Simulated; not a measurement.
Fr I, configuration [Xe] 4f14 5d10 6s1 6p6 7s2 (not the ground configuration). Calculated with a radial shooting solver on a logarithmic mesh with Libxc functionals: Dirac Kohn-Sham, PBE, spin-unpolarised, spherical densities, point nucleus.

X-ray form factor f0, the Fourier transform of the density (f0(0) = 87):

| sin(theta)/lambda (1/angstrom) | f0 (electrons) |
|---|---|
| 0.05 | 85.150 |
| 0.1 | 81.245 |
| 0.15 | 77.046 |
| 0.2 | 72.888 |
| 0.25 | 68.858 |
| 0.3 | 65.068 |
| 0.4 | 58.299 |
| 0.5 | 52.423 |
| 0.6 | 47.294 |
| 0.8 | 39.071 |
| 1 | 32.886 |
| 1.25 | 26.830 |
| 1.5 | 22.141 |
| 2 | 16.394 |

The calculation behind this needed 0.21 s of wall time on one thread (processor not recorded).
